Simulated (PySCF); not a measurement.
Ge(OH)2(SH)2 (GeH4O2S2), SMILES [OH][Ge]([OH])([SH])[SH]. Atoms are numbered in the order given.

```xyz
9

O      0.3059    -1.4338    -1.2276
Ge     0.0000     0.0000    -0.2344
O     -0.3059     1.4338    -1.2276
S     -1.8654    -0.1610     0.9304
S      1.8654     0.1610     0.9304
H     -0.5050    -1.7805    -1.6190
H      0.5050     1.7805    -1.6190
H     -2.3677     0.9273     0.3047
H      2.3677    -0.9273     0.3047
```
Charge 0, spin multiplicity 1.

Geometry optimised at PBE0-D3(BJ)/def2-SVP. The structure was generated by enumeration, and PubChem lists no compound with its InChIKey, so it may never have been made. One conformer was computed; it need not be the lowest.

Calculation: CAM-B3LYP/def2-TZVP (PySCF).

Atomic charges (e):

```json
[
 {"atom": "O1", "Löwdin": "-0.24", "meta-Löwdin": "-0.74", "Mulliken": "-0.55"},
 {"atom": "Ge2", "Löwdin": "-0.16", "meta-Löwdin": "1.12", "Mulliken": "…"},
 {"atom": "O3", "Löwdin": "-0.24", "meta-Löwdin": "-0.74", "Mulliken": "-0.55"},
 {"atom": "S4", "Löwdin": "0.09", "meta-Löwdin": "-0.29", "Mulliken": "-0.32"},
 {"atom": "S5", "Löwdin": "0.09", "meta-Löwdin": "-0.29", "Mulliken": "-0.32"},
 {"atom": "H6", "Löwdin": "0.17", "meta-Löwdin": "0.35", "Mulliken": "…"},
 {"atom": "H7", "Löwdin": "0.17", "meta-Löwdin": "0.35", "Mulliken": "…"},
 {"atom": "H8", "Löwdin": "0.06", "meta-Löwdin": "0.12", "Mulliken": "…"},
 {"atom": "H9", "Löwdin": "0.06", "meta-Löwdin": "0.12", "Mulliken": "…"}
]
```

Q: Complete the blanks. (Estimate from the structure and the level; the computed values follow.)

A: 
- Ge2, Mulliken: 0.74
- H6, Mulliken: 0.32
- H7, Mulliken: 0.32
- H8, Mulliken: 0.18
- H9, Mulliken: 0.18
